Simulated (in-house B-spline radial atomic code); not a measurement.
A run on Sb- that did not converge. Method: scalar-relativistic (X2C) wB97X, spin-polarised, spherical fractional occupations, Fermi nucleus of rms radius 4.6802 fm; computed with an all-electron radial atomic-structure program (B-spline basis).

Command:
```bash
python run_scf.py task.json out
```
Settings (nuclear radius in fm, mass in u):
```
Z                51
configuration    [Kr] 4d10 5s2 5p4
hamiltonian      x2c
method           wb97x
spin_polarised   True
nucleus          fermi
rms_radius       4.6802
atomic_mass      120.90381
speed_of_light   137.035999084
```

First and last ten iterations of the last attempt (damped for 15 steps, keeping 80 % of the old Fock matrix, then DIIS):
```
 iter        energy (Eh)    residual
    1       -6479.036593    4.74e-01
    2       -6479.518476    1.93e-01
    3       -6480.398200    1.23e-01
    4       -6480.766790    7.70e-02
    5       -6480.917466    4.81e-02
    6       -6480.979481    3.00e-02
    7       -6480.988391    1.75e-02
    8       -6481.001836    1.33e-02
    9       -6481.000925    1.39e-02
   10       -6481.005049    1.09e-02
  111       -6481.033314    1.18e-03
  112       -6481.033099    1.61e-03
  113       -6481.032514    2.33e-03
  114       -6481.032545    2.19e-03
  115       -6481.033470    9.31e-04
  116       -6481.033471    1.03e-03
  117       -6481.033325    9.35e-04
  118       -6481.031872    1.65e-03
  119       -6481.032706    1.39e-03
  120       -6481.033021    1.21e-03
 not converged after 120 iterations
```

The smallest residual met was 4.9e-04; the threshold is about 5e-07. No energy from this run should be used.Radii and densities under X2C are those of the two-component orbitals, without the picture-change correction, which makes inner s shells of heavy atoms about 5 % too small.

The run behind this lasted 19 s of wall time on one thread (processor not recorded).
